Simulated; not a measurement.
All-electron atom: Bi4+ in [Xe] 4f14 5d10 6s1. Method: Dirac Kohn-Sham, PBE, spin-unpolarised, spherical densities, finite nucleus; Fermi nuclear charge, rms radius 5.5211 fm; computed with a radial shooting solver on a logarithmic mesh with Libxc functionals.

X-ray form factor f0, the Fourier transform of the density (f0(0) = 79):

| sin(theta)/lambda (1/angstrom) | f0 (electrons) |
|---|---|
| 0.05 | 78.348 |
| 0.1 | 76.487 |
| 0.15 | 73.671 |
| 0.2 | 70.232 |
| 0.25 | 66.492 |
| 0.3 | 62.708 |
| 0.4 | 55.630 |
| 0.5 | 49.607 |
| 0.6 | 44.621 |
| 0.8 | 36.852 |
| 1 | 30.807 |
| 1.25 | 24.821 |
| 1.5 | 20.448 |
| 2 | 15.522 |

Run time: the calculation behind this took 0.17 s (wall time) on one thread (processor not recorded).
